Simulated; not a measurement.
Reactions of CH$_{7}$FOSi$_{2}$ (`C[Si](O)(F)[SiH3]`).

Calculated with an electronic-structure code (gas phase, PBE0-D4/def2-TZVP geometries, no zero-point term in ΔE). CBS: MP2 limit from def2 TZ/QZ plus the TZ coupled-cluster correction, frozen cores. This one scheme is used for every species. Functionals use def2-TZVPP. def2 core potentials past Kr. For Sn outer-core shells are correlated without core-valence functions, which leaves a few kJ/mol of doubt a bond. Scalar relativity is left out up to krypton. Each species was taken in one conformer, which may not be the lowest.

| reaction | ωB97M-V (kJ/mol) |
| --- | --- |
| `C[Si](O)(F)[SiH3]` + `F[SiH]1CO1` → `O[Si](F)(F)[SiH3]` + `C[SiH]1CO1` | -19 |
| `C[Si](O)(F)[SiH3]` + `[NH2][Zn][SH]` → `C[S][Zn][NH2]` + `O[SiH](F)[SiH3]` | 82 |
| `C[Si](O)(F)[SiH3]` + HCl → `C[Si](O)(F)Cl` + SiH₄ | -134 |
| `C[Si](O)(F)[SiH3]` + `NN[SiH3]` → `NN([SiH3])[SiH3]` + `C[SiH](O)F` | -66 |
| `C[Si](O)(F)[SiH3]` + `Cl[SiH]1CN1` → `C[Si](O)([SiH3])Cl` + `F[SiH]1CN1` | 2 |
| `C[Si](O)(F)[SiH3]` + H₂ → `O[SiH](F)[SiH3]` + CH₄ | -14 |
| `C[Si](O)(F)[SiH3]` + `[CH3][AlH][S]C` → `C[Si](C)(O)[SiH3]` + `C[S][AlH][F]` | -31 |
| `C[Si](O)(F)[SiH3]` + `[CH3][Sn][NH2]` → `C[Si](N)(O)[SiH3]` + `[CH3][Sn][F]` | 30 |
| `C[Si](O)(F)[SiH3]` → `C[SiH2]O[SiH2]F` | -112 |
| `C[Si](O)(F)[SiH3]` + H₂O → `O[Si](O)(F)[SiH3]` + CH₄ | -118 |

(1) Give the CCSD(T)/CBS values in the same order. (An estimate is asked.)

Largest T1 diagnostic: 0.016, for `[CH3][Sn][NH2]`.

Answers

(1) The program gave: -19, 80, -127, -67, 3, -15, -34, 34, -112, -115 kJ/mol.

Wall-clock times of runs on species here (2 to 15 atoms): PBE0-D4/def2-TZVPP single point (27 runs), 0.05 to 6 s each on 2 to 4 threads, plus one NVIDIA H100 GPU for 2 of the runs; PBE0-D4/def2-TZVP vibrational analysis (25 runs), 0.15 s to 5 min each on 2 to 4 threads, plus one NVIDIA H100 GPU for one of the runs. They ran on various AMD EPYC, Arm Neoverse and Intel Xeon processors (where recorded). Some hosts and some GPUs were shared, so the times are rough. The program was a development build.
